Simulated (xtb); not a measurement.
C₂H₈Si, charge -1, doublet, geometry from GFN2-xTB (a state made from the parent by changing its charge; the spin is typed, not shown lowest). Base run: GFN2-xTB (xtb 6.7.1).

Geometry (Å):
```xyz
11

Si     0.0365    -0.4336    -0.3651
C      1.5319     0.7044     0.0286
C     -1.5907    -0.0059     0.5600
H      0.4672    -1.5274     0.7040
H     -0.3719     0.3953    -1.6569
H      1.3462     1.7517    -0.2127
H      2.3907     0.3904    -0.5658
H      1.8381     0.6605     1.0744
H     -2.3761    -0.6940     0.2453
H     -1.9496     1.0020     0.3481
H     -1.5032    -0.0996     1.6430
```
Charge -1, spin multiplicity 2.
All else is at xtb's defaults.
Base energy -10.16424 Eh.

Each row names what was changed in the base input (with any setting that the change needs).

```csv
change,ΔE vs base (eV),SCF cycles
base,0.00,11
charge = 1; multiplicity = 2,16.66,14
charge = -2; multiplicity = 1,2.71,13
charge = -1; multiplicity = 6,17.71,18
charge = 0; multiplicity = 1,3.49,12
charge = -1; multiplicity = 4,7.13,12
charge = 0; multiplicity = 3,7.21,12
```

All states are at the same geometry, so the differences are vertical. In GFN-xTB differences between charges lack an empirical shift and aren't ionisation energies, and spin states lack spin polarisation.
